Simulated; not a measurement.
One change: `[CH3][Zn][N](C)C` becomes `C[N](C)[Cd][OH]`.

PBE0-D4/def2-TZVP geometries, multiplicity 1. Each molecule was computed in one conformer, which needn't be the lowest.

Elements past krypton have def2 core potentials. Scalar relativity is left out up to krypton.

```
                             property  `[CH3][Zn][N](C)C`
HOMO energy (ωB97M-V/def2-TZVPP) / eV               -7.83
HOMO–LUMO gap (B3LYP/def2-TZVPP) / eV                5.11
   LUMO energy (PBE0/def2-TZVPP) / eV                0.05
    HOMO energy (PBE/def2-TZVPP) / eV               -4.33
LUMO energy (ωB97M-V/def2-TZVPP) / eV                1.32
  HOMO–LUMO gap (PBE/def2-TZVPP) / eV                3.62
```

Question: What does the change do to each property? (Estimate.)

Answer: Computed: 
| property | `C[N](C)[Cd][OH]` | shift |
| --- | --- | --- |
| HOMO energy (ωB97M-V/def2-TZVPP) / eV | -8.08 | -0.25 |
| HOMO–LUMO gap (B3LYP/def2-TZVPP) / eV | 4.33 | -0.78 |
| LUMO energy (PBE0/def2-TZVPP) / eV | -1.00 | -1.05 |
| HOMO energy (PBE/def2-TZVPP) / eV | -4.61 | -0.28 |
| LUMO energy (ωB97M-V/def2-TZVPP) / eV | 0.59 | -0.73 |
| HOMO–LUMO gap (PBE/def2-TZVPP) / eV | 2.77 | -0.85 |

With PBE0 the HOMO falls by 0.29 eV and the LUMO falls by 1.05 eV, so the gap narrows by about 0.76 eV. PBE moves the HOMO by -0.28 eV and ωB97M-V by -0.25 eV. The zero-point energy changes by -59.7 kJ/mol with -6 modes.

B3LYP here is the variant with VWN-RPA as its local correlation; programs differ in this.

Positive LUMOs are unbound, so they and the gaps depend on the basis.

Wall-clock times of runs on species here (12 to 14 atoms): PBE0-D4/def2-TZVPP single point (2 runs), 3.1 to 7.5 s each on 2 to 4 threads; PBE0-D4/def2-TZVP vibrational analysis (2 runs), 2.3 to 2.7 min each on 2 to 4 threads, plus one NVIDIA H100 GPU for one of the runs. The processor was Arm Neoverse V2 (where recorded). Some hosts and some GPUs were shared, so the times are rough. The program was a development build.
